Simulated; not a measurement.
Input (B3LYP/def2-TZVPD):

Input:
```yaml
crystal:
  periodic: [false, false, false]
  atoms:
    - {symbol: Sb, position_ang: [0.00000000, 0.00000000, 0.00000000]}
basis:
  gaussian:
    orbitals: def2-TZVPD
hamiltonian:
  xc: {name: B3LYP}
total_charge: 1
magnetization: {spin_polarized: true, initial_magnetization: 2}
scf: {lower_state_search: full}
```

End of the output:

```
integrals: 0.01 GiB planned
441 factors; their error is unknown
mean field: 0.14 GiB planned
mean field evaluation 1: about -6529.4228 eV, gradient 7.5e0 eV
mean field evaluation 2: about -6529.5637 eV, gradient 5.8e0 eV
mean field evaluation 4: about -6529.6381 eV, gradient 2.4e-2 eV
mean field evaluation 8: about -6529.7951 eV, gradient 2.0e-3 eV
mean field evaluation 16: about -6529.7950 eV, gradient 1.2e-1 eV
mean field evaluation 32: about -6529.8013 eV, gradient 1.3e-1 eV
mean field -6529.79507610 eV, -239.9655429925 hartree, gradient 3.6e-5 eV, S^2 2.001773; 5 other end points of the search recorded, 0 dependent functions left out
reference -6529.79523894 eV, -239.9655489767 hartree; 12, 10 occupied and 44, 46 virtual orbitals, 441 factors
Total energy: -6529.79523894 eV, -239.9655489767 hartree
```
